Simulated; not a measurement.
CoCp(CO)2 (C₇H₅CoO₂), relaxed as a singlet with RKS PBE-D4/def2-SVP, starting from the GFN2-xTB geometry. Force threshold 0.02 eV/Å.

The relaxation made no stability test and no search for a lower SCF solution.

Start:

```xyz
15

Co    0.102   -0.262    0.716
C    -0.791    1.208   -0.424
C    -1.277   -0.048   -0.897
C    -0.167   -0.793   -1.312
C     1.003    0.021   -1.150
C     0.607    1.278   -0.663
H    -1.416    2.045   -0.148
H    -2.314   -0.321   -1.006
H    -0.189   -1.749   -1.811
H     1.985   -0.234   -1.520
H     1.224    2.157   -0.571
C    -0.553    0.178    2.268
O    -0.974    0.461    3.295
C     1.066   -1.549    1.385
O     1.697   -2.391    1.837
```

| step | energy (eV) | largest force component (eV/Å) | SCF passes |
| --- | --- | --- | --- |
| 1 | -49031.3615 | 1.730 | 47 |
| 2 | -49031.5712 | 0.408 | 24 |
| 3 | -49031.5802 | 0.108 | 25 |
| 4 | -49031.5811 | 0.037 | 26 |
| 5 | -49031.5812 | 0.028 | 27 |
| 6 | -49031.5813 | 0.017 | 25 |

Force components are those of the run's own axes.

End:

| atom | x (Å) | y (Å) | z (Å) |
| --- | --- | --- | --- |
| Co1 | 0.0928 | -0.2460 | 0.6590 |
| C2 | -0.8042 | 1.2368 | -0.4629 |
| C3 | -1.2985 | -0.0440 | -0.9213 |
| C4 | -0.1755 | -0.7946 | -1.3508 |
| C5 | 1.0120 | 0.0340 | -1.1928 |
| C6 | 0.6172 | 1.3023 | -0.6827 |
| H7 | -1.4220 | 2.0425 | -0.0468 |
| H8 | -2.3425 | -0.3767 | -0.9040 |
| H9 | -0.1870 | -1.8235 | -1.7297 |
| H10 | 2.0358 | -0.2736 | -1.4382 |
| H11 | 1.2711 | 2.1530 | -0.4611 |
| C12 | -0.5564 | 0.1898 | 2.1970 |
| O13 | -0.9963 | 0.4913 | 3.2327 |
| C14 | 1.0522 | -1.5175 | 1.3262 |
| O15 | 1.7014 | -2.3740 | 1.7754 |

By distances, no bond broke or formed. The bond that changes most is C4–C5, from 1.43 to 1.46 Å (atoms count from 1).

No frequencies were taken in this run, so the end may be a saddle point.

It took 15 s on 4 threads of Arm Neoverse V2 on a shared host.
